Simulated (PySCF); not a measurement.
Highest occupied level (eV) of eight silicon and germanium compounds: PBE beside ωB97X, computed with PySCF for isolated molecules in the bases named; differences from unrounded values. The eight are the first of their class met in an unordered collection, after screening for sound electronic states; none was chosen by its value. Each molecule has one DFT geometry for both levels.

| molecule | basis | ωB97X |
|---|---|---|
| C₃H₇NOSi, SMILES N#C[C@H](C)[SiH2]O | def2-TZVP | -10.89 |
| C3H9ClOSi, SMILES [Si@@](C)(O)(Cl)CC | def2-TZVP | -10.54 |
| CH₉FN₂Si₂, SMILES N[SiH2]N[SiH2]CF | def2-TZVP | -9.79 |
| CH7ClN2Si2, SMILES N[Si@]1(Cl)NC[SiH2]1 | def2-TZVP | -9.36 |
| CH₅ClF₂Si₂, SMILES FC[Si@](F)([SiH3])Cl | def2-TZVP | -10.65 |
| CH5Ge2N, SMILES [N]1[GeH2][GeH2][CH]=1 | def2-TZVP | -8.82 |
| C₂H₄FNOSi, SMILES N#C[C@@H](F)[SiH2]O | def2-TZVP | -11.27 |
| C2H10N2Si2, SMILES CN[Si@@H]1NC[SiH2]1 | def2-TZVP | -8.62 |

Question: Estimate the PBE values and say how PBE differs from ωB97X over the set. (An estimate is asked for; the answer gives what the named calculation found.)

Answer: 
```csv
molecule,PBE,difference
"C₃H₇NOSi, SMILES N#C[C@H](C)[SiH2]O",-7.20,3.69
"C3H9ClOSi, SMILES [Si@@](C)(O)(Cl)CC",-6.79,3.75
"CH₉FN₂Si₂, SMILES N[SiH2]N[SiH2]CF",-6.02,3.77
"CH7ClN2Si2, SMILES N[Si@]1(Cl)NC[SiH2]1",-5.79,3.57
"CH₅ClF₂Si₂, SMILES FC[Si@](F)([SiH3])Cl",-7.04,3.62
"CH5Ge2N, SMILES [N]1[GeH2][GeH2][CH]=1",-5.37,3.46
"C₂H₄FNOSi, SMILES N#C[C@@H](F)[SiH2]O",-7.43,3.84
"C2H10N2Si2, SMILES CN[Si@@H]1NC[SiH2]1",-5.15,3.47
```
PBE lies below ωB97X in 0 and above it in 8 of the eight; the mean signed difference is 3.65 and the largest 3.84 eV.
